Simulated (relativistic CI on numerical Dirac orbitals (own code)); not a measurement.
## Calculated levels, Md XXXIII

Computed by Dirac-Coulomb-Breit CI, separate exchange-only KLI orbitals for each configuration, model QED, unscaled Slater integrals (own radial code, finite nucleus).

Configuration list (outside the closed core [Kr] 4d10 4f14): 5s2.5p6.5d, 5s2.5p6.5f, 5s2.5p5.5d2, 5s2.5p6.5g, 5s2.5p6.6s, 5s.5p6.5d2, 5s2.5p5.5d.5f, 5s2.5p6.6p, 5s2.5p5.5d.5g, 5s.5p6.5d.5f, 5s2.5p6.6d, 5s2.5p5.5d.6s, 5p6.5d3, 5p5.5d4, 5p5.5d3.5f. Double excitations out of closed p, d and f shells are left out; levels of such configurations are missing from the list, as are those of other unlisted configurations, and high levels can miss mixing partners. These lack a partner that the ground configuration has and come out too high: 5s2.5p5.5d.5g, 5s2.5p5.5d.6s.

The lowest level is 5s2.5p6.5d 2D_3/2, with 100 % of that term; Hund's rules for 5s2.5p6.5d give 2D with J = 3/2, in agreement.

| No. | Configuration | Term | J | E (cm⁻¹) | % | Next component (%) |
| --- | --- | --- | --- | --- | --- | --- |
| 1 | 5s2.5p6.5d | 2D | 3/2 | 0 | 100 |  |
| 2 | 5s2.5p6.5d | 2D | 5/2 | 173086 | 100 |  |
| 3 | 5p5.5d2(3F) | 4D° | 3/2 | 1023209 | 40 | 25 4F° |
| 4 | 5p5.5d2(3F) | 4D° | 1/2 | 1028890 | 84 | 15 2P° |
| 5 | 5p5.5d2(3F) | 4F° | 5/2 | 1044685 | 35 | 23 2D° |
| 6 | 5p5.5d2(3F) | 2G° | 7/2 | 1054199 | 33 | 30 4G° |
| 7 | 5p5.5d2(1S) | 2P° | 3/2 | 1099293 | 30 | 24 4P° |
| 8 | 5p5.5d2(3F) | 4D° | 5/2 | 1179346 | 47 | 24 4P° |
| 9 | 5p5.5d2(3F) | 4G° | 9/2 | 1198181 | 70 | 18 2G° |
| 10 | 5p5.5d2(3F) | 4F° | 7/2 | 1201630 | 39 | 38 4D° |
| 11 | 5p5.5d2(3F) | 4D° | 3/2 | 1214250 | 44 | 35 2D° |
| 12 | 5p5.5d2(3P) | 4P° | 5/2 | 1216288 | 37 | 37 2F° |
| 13 | 5p5.5d2(1G) | 2H° | 11/2 | 1223319 | 67 | 33 4G° |
| 14 | 5p5.5d2(3F) | 2G° | 7/2 | 1229076 | 45 | 31 2F° |
| 15 | 5p5.5d2(3P) | 2S° | 1/2 | 1240614 | 33 | 31 4P° |
| 16 | 5p5.5d2(1G) | 2F° | 7/2 | 1255042 | 33 | 29 4D° |
| 17 | 5p5.5d2(3P) | 4D° | 5/2 | 1258551 | 44 | 41 2D° |
| 18 | 5p5.5d2(3P) | 4S° | 3/2 | 1265548 | 34 | 31 2D° |
| 19 | 5p5.5d2(1G) | 2G° | 9/2 | 1271376 | 62 | 19 2H° |
| 20 | 5p5.5d2(1G) | 2F° | 5/2 | 1317532 | 66 | 20 5s2.5p6.5f 2F° |
| 21 | 5p5.5d2(3F) | 2D° | 3/2 | 1349348 | 42 | 28 4F° |
| 22 | 5p5.5d2(3F) | 4G° | 11/2 | 1371193 | 67 | 33 2H° |
| 23 | 5p5.5d2(1D) | 2D° | 5/2 | 1386630 | 53 | 19 2F° |
| 24 | 5p5.5d2(1D) | 2P° | 1/2 | 1388017 | 75 | 17 4D° |
| 25 | 5p5.5d2(1D) | 2F° | 7/2 | 1391765 | 46 | 36 4D° |
| 26 | 5p5.5d2(3F) | 4F° | 9/2 | 1400303 | 46 | 45 2G° |
| 27 | 5p5.5d2(3P) | 2P° | 1/2 | 1425578 | 56 | 30 2S° |
| 28 | 5p5.5d2(3F) | 2F° | 7/2 | 1459460 | 41 | 27 4D° |
| 29 | 5p5.5d2(1S) | 2P° | 3/2 | 1479759 | 59 | 22 2D° |
| 30 | 5p5.5d2(3P) | 2P° | 3/2 | 1545587 | 51 | 16 2D° |
| 31 | 5p5.5d2(3F) | 2D° | 5/2 | 1548774 | 48 | 17 5s2.5p6.5f 2F° |
| 32 | 5s2.5p6.5f | 2F° | 5/2 | 1585737 | 61 | 17 5s2.5p5.5d2 2F° |
| 33 | 5s2.5p6.5f | 2F° | 7/2 | 1604830 | 74 | 11 5s2.5p5.5d2 2G° |
| 34 | 5s2.5p6.6s | 2S | 1/2 | 1824989 | 100 |  |
| 35 | 5p5.5d2(3F) | 4G° | 5/2 | 2062070 | 47 | 41 2F° |
| 36 | 5s2.5p6.6p | 2P° | 1/2 | 2146017 | 64 | 19 5s2.5p5.5d2 2P° |
| 37 | 5s2.5p6.6p | 2P° | 1/2 | 2172674 | 36 | 34 5s2.5p5.5d2 2P° |
| 38 | 5p5.5d2(3F) | 2D° | 3/2 | 2193538 | 59 | 27 4F° |
| 39 | 5p5.5d2(3F) | 4G° | 7/2 | 2210118 | 48 | 23 2G° |
| 40 | 5s2.5p5.5d2 | 2D° | 5/2 | 2215922 | 27 | 20 4F° |
| 41 | 5p5.5d2(3P) | 4D° | 3/2 | 2227473 | 41 | 26 2D° |
| 42 | 5p5.5d2(3P) | 4P° | 1/2 | 2230240 | 47 | 27 4D° |
| 43 | 5p5.5d2(1G) | 2H° | 9/2 | 2242561 | 51 | 33 2G° |
| 44 | 5p5.5d2(3F) | 2D° | 5/2 | 2332417 | 42 | 21 4D° |
| 45 | 5p5.5d2(1G) | 2F° | 7/2 | 2340983 | 54 | 22 4D° |
| 46 | 5p5.5d2(3P) | 2P° | 3/2 | 2349121 | 48 | 18 4D° |
| 47 | 5p5.5d2(1G) | 2F° | 7/2 | 2392995 | 34 | 28 4D° |
| 48 | 5p5.5d2(3F) | 2G° | 9/2 | 2410182 | 42 | 20 4G° |
| 49 | 5p5.5d2(1D) | 2P° | 3/2 | 2412176 | 31 | 26 2D° |
| 50 | 5p5.5d2(1D) | 2F° | 5/2 | 2423961 | 38 | 33 2D° |
| 51 | 5s2.5p5.5d.5f | 4G | 5/2 | 2470782 | 88 | 9 2F |
| 52 | 5p5.5d2(1S) | 2P° | 1/2 | 2473781 | 77 | 16 4D° |
| 53 | 5s2.5p5.5d.5f | 4G | 7/2 | 2510262 | 53 | 27 4H |
| 54 | 5s2.5p5.5d.5f | 4F | 3/2 | 2515823 | 49 | 22 2D |
| 55 | 5s2.5p5.5d.5f | 2I | 11/2 | 2520060 | 44 | 35 4I |
| 56 | 5s2.5p5.5d.5f | 4F | 5/2 | 2531808 | 32 | 27 2D |
| 57 | 5s2.5p5.5d.5f | 4D | 1/2 | 2536528 | 67 | 27 2P |
| 58 | 5s2.5p5.5d.5f | 4H | 9/2 | 2537087 | 35 | 25 2H |
| 59 | 5s2.5p5.5d.5f | 4F | 3/2 | 2553988 | 45 | 34 4D |
| 60 | 5s2.5p5.5d.5f | 4G | 7/2 | 2558558 | 27 | 26 2F |
| 61 | 5s2.5p5.5d.5f | 4F | 5/2 | 2563563 | 43 | 17 4D |
| 62 | 5s2.5p5.5d.5f | 2F | 7/2 | 2569422 | 25 | 22 4D |
| 63 | 5s2.5p5.5d.5f | 4P | 1/2 | 2572167 | 51 | 20 2S |
| 64 | 5s2.5p5.5d.5f | 4G | 9/2 | 2582286 | 47 | 27 4F |
| 65 | 5s2.5p6.6p | 2P° | 3/2 | 2584236 | 99 | 1 5s2.5p5.5d.6s 2P° |
| 66 | 5s2.5p5.5d.5f | 4I | 13/2 | 2587443 | 64 | 28 2I |
| 67 | 5s2.5p5.5d.5f | 2H | 11/2 | 2587741 | 41 | 33 4G |
| 68 | 5s2.5p5.5d.5f | 2G | 7/2 | 2599427 | 28 | 25 4D |
| 69 | 5s2.5p5.5d.5f | 2H | 9/2 | 2603291 | 34 | 22 4G |
| 70 | 5s2.5p5.5d.5f | 2F | 5/2 | 2604697 | 36 | 22 2D |

Energies count from the lowest computed level; ° marks odd parity. Percentages are summed over parent terms; the parents shown are those of the largest component, closed shells are left out there.

The mean weight of the leading LS term, summed over parents, in these 70 levels is 51 %, and that of the leading jj configuration (from the same eigenvectors) 91 %, so jj coupling describes them better and the LS labels are nominal.

At this charge energies of transitions that change n are usually good to better than 1 %, and those within a shell (Δn = 0) to a few per cent.

LS names give the leading component of a level, which can be under half, so a name can repeat, a term be missing and a line seem to break the LS rules.

Time and hardware: the calculation behind this took 3 s on one thread of Arm Neoverse N1. The host was shared with other jobs, which can slow a run.
